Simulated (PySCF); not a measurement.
# FrCl at RHF-MP2

Computed with RHF-MP2; PySCF, spin-free X2C with a Gaussian nucleus, basis sets Fr cc-pVTZ-X2C, Cl cc-pVTZ-DK.

| Quantity | Value |
| --- | --- |
| state | ¹Σ⁺ (singlet), closed shell |
| bond length | 297.7 pm |
| harmonic wavenumber | 203 cm⁻¹ |
| force constant | 0.736 mdyn/Å |
| rotational constant Be | 0.06293 cm⁻¹ |
| anharmonicity ωexe | 0.684 cm⁻¹ |
| vibration–rotation constant αe | 0.000285 cm⁻¹ |
| well depth De to Fr + Cl | 413 kJ/mol |
| dissociation energy D0 | 411 kJ/mol |

Correlated steps freeze 39 core orbitals. Spin–orbit coupling is left out, which matters for elements this heavy, above all for dissociation energies. Where the molecule has an RHF reference, its open-shell atoms are computed with UHF.
